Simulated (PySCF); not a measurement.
PySCF input (M06-L/def2-TZVPD):

```python
from pyscf import gto, scf, dft

mol = gto.M(
    atom='''
    B     0.78637393   -0.99326566    0.99886838
    F     2.06679956   -1.12882836    0.85490990
    I    -0.42515218    0.28539214   -0.23940625
    ''',
    basis='def2-tzvpd',
    ecp='def2-tzvp',
    charge=0,
    spin=1,
    verbose=4,
)

mf = dft.UKS(mol, xc='m06l').density_fit(auxbasis='def2-universal-jkfit')
mf.grids.level = 4
mf.conv_tol = 1e-9
mf.max_cycle = 100
mf.max_memory = 1500
mf.kernel()
if not mf.converged:
    mf = mf.newton()
    mf.kernel(mf.make_rdm1())
for _ in range(2):
    mo, _, stable, _ = mf.stability(return_status=True)
    if stable:
        break
    mf.kernel(mf.make_rdm1(mo, mf.mo_occ))
mf.analyze()
```

Output:

```
ECP def2-tzvp not found for  B
ECP def2-tzvp not found for  F
PySCF version 2.14.0

[INPUT] verbose = 4
[INPUT] num. atoms = 3
[INPUT] num. electrons = 39
[INPUT] charge = 0
[INPUT] spin (= nelec alpha-beta = 2S) = 1
[INPUT] symmetry False subgroup None
[INPUT] Mole.unit = angstrom
[INPUT] Symbol           X                Y                Z      unit          X                Y                Z       unit  Magmom
[INPUT]  1 B      0.786373930000  -0.993265660000   0.998868380000 AA    1.486031359198  -1.877000066335   1.887587672688 Bohr   0.0
[INPUT]  2 F      2.066799560000  -1.128828360000   0.854909900000 AA    3.905685122772  -2.133176442042   1.615545572179 Bohr   0.0
[INPUT]  3 I     -0.425152180000   0.285392140000  -0.239406250000 AA   -0.803421181462   0.539312982704  -0.452412245009 Bohr   0.0

nuclear repulsion = 87.9202858661622
number of shells = 46
number of NR pGTOs = 211
number of NR cGTOs = 136
basis = def2-tzvpd
ecp = def2-tzvp

******** <class 'pyscf.df.df_jk.DFUKS'> ********
method = DFUKS
initial guess = minao
damping factor = 0
level_shift factor = 0
DIIS = <class 'pyscf.scf.diis.CDIIS'>
diis_start_cycle = 1
diis_space = 8
diis_damp = 0
SCF conv_tol = 1e-09
SCF conv_tol_grad = None
SCF max_cycles = 100
direct_scf = False
number electrons alpha = 20  beta = 19
XC library pyscf.dft.libxc version 7.1.2
    S. Lehtola, C. Steigemann, M. J. T. Oliveira, and M. A. L. Marques,  SoftwareX 7, 1–5 (2018)
XC functionals = m06l
    Y. Zhao and D. G. Truhlar,  J. Chem. Phys. 125, 194101 (2006)
    Y. Zhao and D. G. Truhlar,  J. Chem. Phys. 125, 194101 (2006)
    Y. Zhao and D. G. Truhlar,  Theor. Chem. Acc. 120, 215 (2008)
radial grids:
    Treutler-Ahlrichs [JCP 102, 346 (1995); DOI:10.1063/1.469408] (M4) radial grids

becke partition: Becke, JCP 88, 2547 (1988); DOI:10.1063/1.454033
pruning grids: <function nwchem_prune>
grids dens level: 4
symmetrized grids: False
atomic radii adjust function: <function treutler_atomic_radii_adjust>
small_rho_cutoff = 0
Set gradient conv threshold to 3.16228e-05
tot grids = 88528
init E= -380.58607215612
  alpha nocc = 20  HOMO = -0.629395856784125  LUMO = -0.496160151465905
  beta  nocc = 19  HOMO = -0.778868715174663  LUMO = -0.629395856784125

WARN: HOMO -0.629395856784125 >= LUMO -0.629395856784125

[...]
  beta  nocc = 19  HOMO = -0.252724661719723  LUMO = -0.103633379400289
  HOMO = -0.195720839043  LUMO = -0.1036333794  gap/eV = 2.50583
Extra cycle  E= -422.608574475006  delta_E= -1.23e-11  |g|= 9.19e-06  |ddm|= 2.06e-05
converged SCF energy = -422.608574475006  <S^2> = 0.75751533  2S+1 = 2.0075013
uhf_internal: lowest eigs of H = [0.18448478 0.26501872 0.28112626]
<class 'pyscf.df.df_jk.DFUKS'> wavefunction is stable in the internal stability analysis
**** SCF Summaries ****
Total Energy =                        -422.608574475006435
Nuclear Repulsion Energy =              87.920285866162203
One-electron Energy =                 -864.893693065892649
Two-electron Energy =                  354.364832724724010
Two-electron Coulomb Energy =          391.279082803382607
DFT Exchange-Correlation Energy =      -36.914250078658583
HOMO-LUMO gap [eV] =                     2.505827411930033
**** MO energy ****
                             alpha | beta                alpha | beta
MO #1   energy= -24.5527459167178  | -24.5509460497444  occ= 1 | 1
MO #2   energy= -6.7690883109834   | -6.76850485142441  occ= 1 | 1
MO #3   energy= -6.76157902629862  | -6.75096366832636  occ= 1 | 1
MO #4   energy= -4.80384008987719  | -4.8028383133125   occ= 1 | 1
MO #5   energy= -4.79677777300756  | -4.79637287834626  occ= 1 | 1
MO #6   energy= -4.7945122019646   | -4.79400678077309  occ= 1 | 1
MO #7   energy= -1.87738996088103  | -1.87568366286239  occ= 1 | 1
MO #8   energy= -1.87597132898961  | -1.87461796673405  occ= 1 | 1
MO #9   energy= -1.87425603545262  | -1.87277655419119  occ= 1 | 1
MO #10  energy= -1.86843487682194  | -1.86800549841702  occ= 1 | 1
MO #11  energy= -1.86829993295567  | -1.8678328750021   occ= 1 | 1
MO #12  energy= -1.24374671441309  | -1.24029952472467  occ= 1 | 1
MO #13  energy= -0.671210126644958 | -0.664322252653943 occ= 1 | 1
MO #14  energy= -0.549911870340647 | -0.543422074869952 occ= 1 | 1
MO #15  energy= -0.458365953879763 | -0.453206137890332 occ= 1 | 1
MO #16  energy= -0.456908117874935 | -0.448578086022437 occ= 1 | 1
MO #17  energy= -0.382390579093236 | -0.360010443466624 occ= 1 | 1
MO #18  energy= -0.264134949805883 | -0.261000136956739 occ= 1 | 1
MO #19  energy= -0.260412178597863 | -0.252724661719723 occ= 1 | 1
MO #20  energy= -0.195720839042671 | -0.103633379400289 occ= 1 | 0
MO #21  energy= -0.085455024332056 | -0.0505028096045095 occ= 0 | 0
MO #22  energy= -0.00906600151955634 | 0.00966182781091338 occ= 0 | 0
MO #23  energy= -0.00193766162401228 | 0.0227074088031241 occ= 0 | 0
MO #24  energy= 0.0197814274890195 | 0.0371240657311019 occ= 0 | 0
MO #25  energy= 0.0199990478407173 | 0.0386207615309098 occ= 0 | 0
MO #26  energy= 0.0218020915530468 | 0.0488517597418818 occ= 0 | 0
MO #27  energy= 0.0573171658521562 | 0.0803852190861285 occ= 0 | 0
MO #28  energy= 0.064624747085364  | 0.0894444766080239 occ= 0 | 0
MO #29  energy= 0.0858059985151342 | 0.0908849903751716 occ= 0 | 0
MO #30  energy= 0.0864263955867093 | 0.107123297772633  occ= 0 | 0
MO #31  energy= 0.101968857141531  | 0.119449849591409  occ= 0 | 0
MO #32  energy= 0.106857655013828  | 0.125542901807094  occ= 0 | 0
MO #33  energy= 0.129035938776818  | 0.146094083134569  occ= 0 | 0
MO #34  energy= 0.139674297680343  | 0.146645010664755  occ= 0 | 0
MO #35  energy= 0.154488730808163  | 0.166845541743064  occ= 0 | 0
MO #36  energy= 0.158536003237454  | 0.181729368793315  occ= 0 | 0
MO #37  energy= 0.17306454967186   | 0.182579569211932  occ= 0 | 0
MO #38  energy= 0.178849945049199  | 0.196293548928823  occ= 0 | 0
MO #39  energy= 0.194960345520791  | 0.213868776383568  occ= 0 | 0
MO #40  energy= 0.210390763683618  | 0.218246894311358  occ= 0 | 0
MO #41  energy= 0.222822411720089  | 0.246050744348625  occ= 0 | 0
MO #42  energy= 0.236485355263222  | 0.251093200181256  occ= 0 | 0
MO #43  energy= 0.248381944297454  | 0.255484026734194  occ= 0 | 0
MO #44  energy= 0.258167445598959  | 0.278592782984925  occ= 0 | 0
MO #45  energy= 0.285439747998542  | 0.302919316963578  occ= 0 | 0
MO #46  energy= 0.323947036804297  | 0.333063134582101  occ= 0 | 0
MO #47  energy= 0.338957178712188  | 0.34500775235809   occ= 0 | 0
MO #48  energy= 0.340668168521873  | 0.345611836903503  occ= 0 | 0
MO #49  energy= 0.350198392923107  | 0.362465312259457  occ= 0 | 0
MO #50  energy= 0.355681587786416  | 0.365196472255445  occ= 0 | 0
MO #51  energy= 0.37575100962554   | 0.39087533130994   occ= 0 | 0
MO #52  energy= 0.379149818669884  | 0.40352712314343   occ= 0 | 0
MO #53  energy= 0.407881342350464  | 0.426423931485832  occ= 0 | 0
MO #54  energy= 0.442577219644836  | 0.461261633130334  occ= 0 | 0
MO #55  energy= 0.478508242136577  | 0.500189190921937  occ= 0 | 0
MO #56  energy= 0.517483200047934  | 0.533340581782667  occ= 0 | 0
MO #57  energy= 0.576481274269332  | 0.583065212633612  occ= 0 | 0
MO #58  energy= 0.587076738561225  | 0.606337940360498  occ= 0 | 0
MO #59  energy= 0.605922900265009  | 0.620121838247061  occ= 0 | 0
MO #60  energy= 0.624864069573162  | 0.629243093503996  occ= 0 | 0
MO #61  energy= 0.629406744148239  | 0.634904545292262  occ= 0 | 0
MO #62  energy= 0.63940817589822   | 0.64606189642142   occ= 0 | 0
MO #63  energy= 0.702443943747333  | 0.710065001159272  occ= 0 | 0
MO #64  energy= 0.712488583003097  | 0.723119931985379  occ= 0 | 0
MO #65  energy= 0.81227713217728   | 0.8174212325562    occ= 0 | 0
MO #66  energy= 0.824100064070259  | 0.828023903826047  occ= 0 | 0
MO #67  energy= 0.844036676836809  | 0.846593018041504  occ= 0 | 0
MO #68  energy= 0.853222810653448  | 0.853996647365227  occ= 0 | 0
MO #69  energy= 0.874318559741776  | 0.887194650902647  occ= 0 | 0
MO #70  energy= 0.888095791084001  | 0.905804166110007  occ= 0 | 0
MO #71  energy= 0.901876728423962  | 0.935919626712742  occ= 0 | 0
MO #72  energy= 0.935624658888763  | 0.937517294928527  occ= 0 | 0
MO #73  energy= 0.974184689776944  | 1.00098537084723   occ= 0 | 0
MO #74  energy= 1.00934564110513   | 1.01648347523924   occ= 0 | 0
MO #75  energy= 1.03993713810787   | 1.05643949849128   occ= 0 | 0
MO #76  energy= 1.05320316548767   | 1.06773075614468   occ= 0 | 0
MO #77  energy= 1.10248484400063   | 1.10134001506826   occ= 0 | 0
MO #78  energy= 1.17604739851306   | 1.18977065359871   occ= 0 | 0
MO #79  energy= 1.23020131050006   | 1.23616700396386   occ= 0 | 0
MO #80  energy= 1.29491104093347   | 1.30007234987726   occ= 0 | 0
MO #81  energy= 1.36721738011582   | 1.38125266160388   occ= 0 | 0
MO #82  energy= 1.44054540838438   | 1.45209470739627   occ= 0 | 0
MO #83  energy= 1.47759161613001   | 1.48064444931611   occ= 0 | 0
MO #84  energy= 1.48085073581113   | 1.48573819882844   occ= 0 | 0
MO #85  energy= 1.48571301140709   | 1.49186477143335   occ= 0 | 0
MO #86  energy= 1.50380517869827   | 1.51020240204949   occ= 0 | 0
MO #87  energy= 1.51653301825632   | 1.52041996400259   occ= 0 | 0
MO #88  energy= 1.60753723210242   | 1.61326651440814   occ= 0 | 0
MO #89  energy= 1.72894792759338   | 1.75901901561099   occ= 0 | 0
MO #90  energy= 1.73395995192238   | 1.76648808028461   occ= 0 | 0
MO #91  energy= 1.75264715155633   | 1.77298798215838   occ= 0 | 0
MO #92  energy= 1.89230690990144   | 1.91451230091673   occ= 0 | 0
MO #93  energy= 1.89353380483061   | 1.96335077706473   occ= 0 | 0
MO #94  energy= 1.93649706708016   | 2.00203329489569   occ= 0 | 0
MO #95  energy= 1.97901091257668   | 2.00705341088292   occ= 0 | 0
MO #96  energy= 1.99284337540502   | 2.0508382996224    occ= 0 | 0
MO #97  energy= 2.09832394022771   | 2.15123287902055   occ= 0 | 0
MO #98  energy= 2.15688305042388   | 2.18540078250498   occ= 0 | 0
MO #99  energy= 2.26303451868942   | 2.28297493301916   occ= 0 | 0
MO #100 energy= 2.39679776294784   | 2.41151986653333   occ= 0 | 0
MO #101 energy= 2.49630206304483   | 2.52433557736544   occ= 0 | 0
MO #102 energy= 2.67936542743619   | 2.69062317353005   occ= 0 | 0
MO #103 energy= 2.89143565648603   | 2.90366307717043   occ= 0 | 0
MO #104 energy= 2.9129896907539    | 2.93525044087235   occ= 0 | 0
[...]
```
